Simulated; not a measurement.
Isolated molecules relaxed with PBE0-D4/def2-TZVP; ΔE leaves out vibrations. CCSD(T)/CBS is the MP2 limit (def2-TZVPP, def2-QZVPP) plus CCSD(T) − MP2 in def2-TZVPP, frozen cores. DFT in def2-TZVPP. For Br outer-core shells are correlated without core-valence functions, which leaves a few kJ/mol of doubt a bond. Scalar relativity is left out up to krypton. Each species was taken in one conformer, which may not be the lowest.

Reaction (redistribution): `BrBBr` + `C[O][ZnH]` → `COB(Br)Br` + `[ZnH2]`

| level | ΔE (kcal/mol) | difference from CCSD(T)/CBS |
| --- | --- | --- |
| BLYP-D4 | -22.4 | -1.1 |
| PBE0-D4 | -23.8 | -2.5 |
| r2SCAN0-D4 | -23.7 | -2.4 |
| ωB97M-V | -24.5 | -3.2 |
| PBE-QIDH | -23.0 | -1.7 |
| PBE0 | -22.8 | -1.5 |
| BHLYP | -22.8 | -1.5 |
| MP2/def2-SVP | -24.6 | -3.3 |
| CCSD/def2-SVP | -23.7 | -2.4 |
| SCS-MP2/def2-TZVPP | -21.6 | -0.3 |
| CCSD(T)/CBS | -21.3 | 0 |

Largest T1 diagnostic among the species: 0.017.

From r2SCAN to r2SCAN0 (25 % exact exchange), in def2-TZVPP and without D4, ΔE moves by −0.9 kcal/mol. At CCSD(T), def2-SVP lies −2.9 kcal/mol from the extrapolated value and def2-TZVPP −1.0 kcal/mol. The D4 term adds −1.8 kcal/mol with B3LYP and −1.0 kcal/mol with PBE0; it sums over pairs of atoms, weighted by their polarisabilities, and B3LYP, whose exchange is more repulsive, gets the larger term.

B3LYP here is the variant with VWN-RPA as its local correlation; programs differ in this.

CCSD(T)/CBS has its own doubt, a few kJ/mol and more with outer-core shells, so smaller differences from it don't rank the levels.

Wall times of runs on species here (3 to 8 atoms): BLYP-D4/def2-TZVPP single point (4 runs), 0.7 to 1.8 s each on 2 to 4 threads; B97M-V/def2-TZVPP single point (4 runs), 1.8 to 7.5 s each on 2 to 4 threads; PBE0-D4/def2-TZVP relaxation (4 runs), 3.4 to 22 s each on 2 to 4 threads; CCSD(T)/def2-TZVPP single point (2 runs), 17 s to 2.5 min each on 4 threads. They ran on AMD EPYC 7R13 or Arm Neoverse V1 (where recorded). Some hosts were shared, and the program was a development build.
